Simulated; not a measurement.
Ionisation of the uranium ion U59+, [Ar] 3d10 4s2 4p3, to [Ar] 3d10 4s2 4p2 as the strength of local exchange is varied. Calculated with a radial shooting solver on a logarithmic mesh with Libxc functionals: scalar-relativistic Kohn-Sham, Slater X-alpha exchange (alpha = 2/3 is LDA exchange), no correlation, spin-polarised, spherical densities, point nucleus; open shells are filled with parallel spins first (spin-orbit coupling, left out, can overturn this in heavy ions).

alpha,E(U59+) (hartree),exchange (hartree),IE (eV),-e of the level emptied (eV),<r> of it (bohr)
0.554,-25040.9489,-261.0430,3904.0,3868.8 (4p),0.3014
0.579,-25052.8604,-272.9193,3908.0,3872.9 (4p),0.3012
0.65,-25086.7123,-306.6936,3919.5,3884.6 (4p),0.3007
0.667,-25094.8228,-314.7904,3922.2,3887.4 (4p),0.3006
0.844,-25179.3844,-399.3215,3950.9,3916.7 (4p),0.2994
0.884,-25198.5239,-418.4826,3957.4,3923.3 (4p),0.2991
0.944,-25227.2538,-447.2642,3967.2,3933.3 (4p),0.2987

NIST Atomic Spectra Database: 3827 eV (theoretical). The central value is not met in this range of alpha. Open shells are spherical and high-spin; term and fine-structure splittings are not resolved. Spin-orbit splitting is averaged out at the scalar-relativistic level.

Cost: 14 timed runs behind this took 0.16 to 0.17 s of wall time each (median 0.16 s), on one thread (processor not recorded).
